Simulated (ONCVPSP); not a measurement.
# Building the ONCV potential for Pt (PBE, scalar-relativistic).

- Element: platinum (Pt)
- Generator: ONCVPSP 4.0.1
- Type: optimised norm-conserving Vanderbilt (ONCV)
- Functional: PBE
- Relativity: scalar-relativistic
- Frozen core: [Kr] 4d10 4f14 5s2
- Valence charge: 16
- Reference configuration: 5p6 5d8 6s2
- Partial waves: 6s: rc 2.10 bohr, ncon 3, nbas 6, qcut 3.8 1/bohr, 1 projector; 5p: rc 1.80 bohr, ncon 4, nbas 7, qcut 8.5 1/bohr, 2 projectors, debl 1.8 Ha; 5d: rc 1.40 bohr, ncon 3, nbas 6, qcut 6.2 1/bohr, 3 projectors, debl 3 Ha
- Local potential: polynomial inside 1.25 bohr (lpopt 2, dvloc0 0 Ha)
- Core correction: Teter function fitted to the true core (icmod 2), fcfact 0.75

(1) Does this generation succeed?

Results:

(1) No. ONCVPSP 4.0.1 stopped with "ERROR pspot: first pseudo wave function has node, program will stop": the optimised pseudo-wave of the first projector has a node, so the radial equation cannot be inverted for a potential. It happened in the s channel.

The ONCVPSP run behind this lasted 0.45 s of wall time on one thread (processor not recorded).
